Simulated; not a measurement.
Results of a calculation; reference values are marked as such.
Sn3+, configuration [Kr] 4d10 5s1.

Level of theory: Dirac Kohn-Sham, BP86, spin-unpolarised, spherical densities, finite nucleus; Fermi nuclear charge, rms radius 4.6519 fm (a radial shooting solver on a logarithmic mesh with Libxc functionals).

Energy parts (eV):
total: -168113.026
kinetic: 177010.374
electron-nucleus: -406657.760
Hartree: 66039.867
exchange-correlation: -4505.507

Orbitals (lengths in bohr, moments of r in powers of bohr; <r^-3> diverges for s and p1/2; r(max) is where P^2 peaks):
orbital  occ.  eigenvalue (eV)   r(max)  <r^-3>
1s1/2       2        -29028.83  0.01877       -
2s1/2       2        -4406.266   0.1062       -
2p1/2       2        -4118.036  0.08179       -
2p3/2       4        -3887.288  0.08631    4302
3s1/2       2        -874.3700   0.3077       -
3p1/2       2        -757.2400   0.2941       -
3p3/2       4        -715.1098   0.3043   800.8
3d3/2       4        -508.0121   0.2493   125.8
3d5/2       6        -499.3168   0.2523   117.4
4s1/2       2        -163.4523   0.7456       -
4p1/2       2        -124.4893   0.7716       -
4p3/2       4        -116.8951   0.7962   144.3
4d3/2       4         -55.7957   0.8800   15.77
4d5/2       6         -54.7324   0.8895   14.56
5s1/2       1         -36.1088    1.891       -
5p1/2       0         -27.4436    2.145       -
5p3/2       0         -26.5516    2.212   17.10
5d3/2       0         -15.3560    3.059   1.491
5d5/2       0         -15.2552    3.084   1.402

The highest occupied level is 5s1/2 at -36.109 eV. For comparison, the ionisation energy in NIST's Atomic Spectra Database is 40.74 eV (measured). In exact Kohn-Sham theory the highest level is minus the ionisation energy, but local and semilocal functionals leave it too shallow, through self-interaction and a potential that decays too fast; potentials with the right tail come closer. The density falls to 0.001 e/bohr^3 at r = 3.31 bohr.

Beside tabulated values, note that spin-unpolarised runs miss the spin-polarisation part of the exchange energy of open shells.

Time and hardware: the calculation behind this took 0.19 s on one thread of Arm Neoverse N1. The host was shared with other jobs.
